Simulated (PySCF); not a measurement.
Spectrum to structure. Method: PySCF 2.14.0, density-fitted response routines, TDDFT PBE0/def2-SVPD, vertical, gas phase, core orbitals frozen in the response. Geometries: GFN2-xTB, one conformer each.

| state | E (eV) | f | main configurations (H = HOMO, L = LUMO) |
| --- | --- | --- | --- |
| S1 | 7.15 | 0.159 | H→L (55%), H→L+1 (41%) |
| S2 | 7.46 | 0.155 | H→L+2 (35%), H→L+1 (31%), H→L (30%) |
| S3 | 7.65 | 0.056 | H→L+2 (56%), H→L+1 (21%), H→L (9%) |
| S4 | 7.92 | 0.029 | H→L+3 (93%) |
| S5 | 8.33 | 0.0066 | H→L+4 (81%) |
| S6 | 8.65 | 0.0060 | H→L+5 (84%), H→L+4 (9%) |

Triplets computed (Tamm–Dancoff): 4.40, 7.17 eV.

Task: Which structure fits? All have the formula C4H5F3.
A. `C[C@]1(F)CC1(F)F`
B. `[C@@H]1(F)[C@@H](C1)C(F)F`
C. `F/C=C/CC(F)F`

Result: C. Its S1, at 7.15 eV, is the lowest among the candidates; the nearest of the others has S1 at 7.54 eV. S1 is HOMO→LUMO (55%), HOMO→LUMO+1 (41%). Löwdin shares by element: HOMO carbon 72% or more, fluorine 15% or more; LUMO carbon 65% or more, fluorine 7% or more (atoms not listed hold the other 27%). At the same level the other candidates give, for their lowest levels:
- `FC(F)[C@@H]1C[C@@H]1F`: 8.09 eV (f 0.001); 8.57 eV (f 0.005); 8.66 eV (f 0.016); 8.83 eV (f 0.002); 9.13 eV (f 0.036); T1 7.80 eV; HOMO -8.86, LUMO 0.65 eV
- `C[C@]1(F)CC1(F)F`: 7.54 eV (f 0.004); 7.95 eV (f 0.016); 8.39 eV (f 0.002); 8.69 eV (f 0.024); 8.76 eV (f 0.028); T1 7.00 eV; HOMO -8.34, LUMO 0.59 eV

Shape of the structure used: `[F:1]/[CH:2]=[CH:3]/[CH2:4][CH:5]([F:6])[F:7]`: C2–C3–C4–C5 -115°, C3–C4–C5–F6 -58°.

Without π bonds the low states are Rydberg-like; a valence basis with one diffuse set may place them up to an eV too high.

Run times: 3 timed runs behind this (TDDFT PBE0/def2-SVPD; inputs of 12 atoms) took 17 to 38 s of wall time each, on one thread of AMD EPYC 9R14 or Arm Neoverse N1 (where recorded). Some hosts were shared with other jobs.
